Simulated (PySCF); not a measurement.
Constitutional and geometric isomers with formula C3H7N. Gas-phase values, no solvent. One relaxed conformer stands for each flexible species; it need not be the lowest. Strings in code marks are SMILES.

Level of theory: PySCF with B3LYP-D3(BJ)/def2-TZVP // PBE0-D4/def2-TZVP. B3LYP has the VWN-RPA correlation part, as in Gaussian. Excitations are Tamm–Dancoff values on a coarser integration grid. The basis has no diffuse functions, so Rydberg states are missing or too high.

```json
[
 {"species": "`NC1CC1`", "T1 excitation (TDA) (eV)": "6.09", "brightest of the four lowest singlets (TDA) (eV)": "7.49"},
 {"species": "`C=NCC` (C–N–C–C torsion 122°)", "T1 excitation (TDA) (eV)": "4.14", "brightest of the four lowest singlets (TDA) (eV)": "7.90"},
 {"species": "`C/C=N\\C`", "T1 excitation (TDA) (eV)": "4.12", "brightest of the four lowest singlets (TDA) (eV)": "–"},
 {"species": "`C=CNC` (C–C–N–C torsion 152°)", "T1 excitation (TDA) (eV)": "3.98", "brightest of the four lowest singlets (TDA) (eV)": "6.33"},
 {"species": "`C/C=C/N`", "T1 excitation (TDA) (eV)": "4.07", "brightest of the four lowest singlets (TDA) (eV)": "6.80"},
 {"species": "`C/C=C\\N`", "T1 excitation (TDA) (eV)": "4.13", "brightest of the four lowest singlets (TDA) (eV)": "6.95"}
]
```
